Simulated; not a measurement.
Be(CCH)2 (C₄H₂Be): single points at one geometry.

```yaml
crystal:
  periodic: [false, false, false]
  atoms:
    - {symbol: Be, position_ang: [0.000432, 0.005424, 0.000030]}
    - {symbol: C, position_ang: [0.002188, -0.006894, 1.634287]}
    - {symbol: C, position_ang: [0.003411, -0.018596, 2.860865]}
    - {symbol: H, position_ang: [0.005277, -0.028043, 3.937699]}
    - {symbol: C, position_ang: [-0.001330, 0.014262, -1.634249]}
    - {symbol: C, position_ang: [-0.003088, 0.016095, -2.860881]}
    - {symbol: H, position_ang: [-0.006899, 0.017752, -3.937752]}
basis:
  gaussian: {orbitals: 6-31G}
hamiltonian: {xc: {name: B3LYP}, dispersion: d4}
scf: {omitted_lower_state_checks: [starts]}
output: {orbitals: {seedname: orbitals}}
```

The file start.molden holds the orbitals of an earlier run on this structure, at another level or in another basis.

```sh
$ dft run in.yaml --threads 4 --pin off --events-out ev --progress --plain --max-ram 3916MiB
```

Shortened log:

```
Functional definition: B3LYP
697 factors; integrals over basis functions are off by at most 2.0e-4 eV
mean field evaluation 1: about -4572.2679 eV, gradient 4.4e1 eV
mean field evaluation 2: about -4572.1257 eV, gradient 4.5e1 eV
mean field evaluation 4: about -4578.1251 eV, gradient 2.1e0 eV
mean field evaluation 8: about -4578.1380 eV, gradient 5.8e-3 eV
mean field -4578.13802527 eV, -168.2434692551 hartree, gradient 7.7e-5 eV, S^2 0.000000; 0 other end points of the search recorded, 0 dependent functions left out
reference -4578.13825470 eV, -168.2434776868 hartree; 15, 15 occupied and 34, 34 virtual orbitals, 697 factors
Total energy: -4578.30902547 eV, -168.2497533967 hartree
Checks for a lower state left out: starts
```

Hardware: 4 threads of Arm Neoverse V2 on a shared host. Wall time 0.3 s.

First input, but with `gaussian: {orbitals: def2-TZVPD, initial_orbitals: start.molden}`, `hamiltonian: {xc: pbe, dispersion: d4}` (abridged; 1.1 s):

```
Functional definition: PBE
mean field -4573.82947924 eV, -168.0851331090 hartree, gradient 1.8e-5 eV, S^2 0.000000
Total energy: -4573.93560330 eV, -168.0890330962 hartree
Checks for a lower state left out: starts
```

First input, but with `gaussian: {orbitals: def2-SVP, initial_orbitals: start.molden}`, `hamiltonian: {xc: pbe0, dispersion: d4}` (abridged; 0.4 s):

```
Functional definition: PBE0
mean field -4569.06678159 eV, -167.9101071989 hartree, gradient 4.4e-5 eV, S^2 0.000000
Total energy: -4569.15635315 eV, -167.9133988929 hartree
Checks for a lower state left out: starts
```

As the first input, with `gaussian: {orbitals: def2-TZVP, initial_orbitals: start.molden}`, `hamiltonian: {xc: {name: PBE-QIDH}}` and without the key `output` (abridged; 1.2 s):

```
Functional definition: PBE-QIDH
mean field -4566.66341185 eV, -167.8217849900 hartree, gradient 1.1e-6 eV, S^2 0.000000
4 core orbitals not correlated: weight in the atoms' cores, before any rotation towards them, 1.000 or more for the frozen orbitals, at most 0.000 for the correlated occupied ones
second order -20.37504137 eV of doubles, -0.00000000 eV of singles
Total energy: -4573.45510445 eV, -168.0713750893 hartree
Checks for a lower state left out: starts
```

As the first input, with `gaussian: {orbitals: def2-TZVP, initial_orbitals: start.molden}`, `hamiltonian: {xc: pbe0, dispersion: d4}` (abridged; 0.85 s):

```
Functional definition: PBE0
mean field -4574.10159748 eV, -168.0951332699 hartree, gradient 6.5e-6 eV, S^2 0.000000
Total energy: -4574.19116912 eV, -168.0984249670 hartree
Checks for a lower state left out: starts
```

First input, but with `gaussian: {orbitals: def2-SVP, initial_orbitals: start.molden}`, `hamiltonian: {xc: pbe, dispersion: d4}` (abridged; 0.35 s):

```
Functional definition: PBE
mean field -4568.72587332 eV, -167.8975790508 hartree, gradient 1.2e-5 eV, S^2 0.000000
Total energy: -4568.83198796 eV, -167.9014786921 hartree
Checks for a lower state left out: starts
```

The first input with `hamiltonian: {xc: hf}` (abridged; 0.15 s):

```
Functional definition: HF
mean field -4547.91012085 eV, -167.1326142571 hartree, gradient 9.6e-6 eV, S^2 0.000000
Total energy: -4547.91012085 eV, -167.1326142571 hartree
Checks for a lower state left out: starts
```

Geometry: r2SCAN-D4/def2-SVP.

B3LYP takes the VWN-RPA correlation. Correlated methods freeze 4 core orbitals.
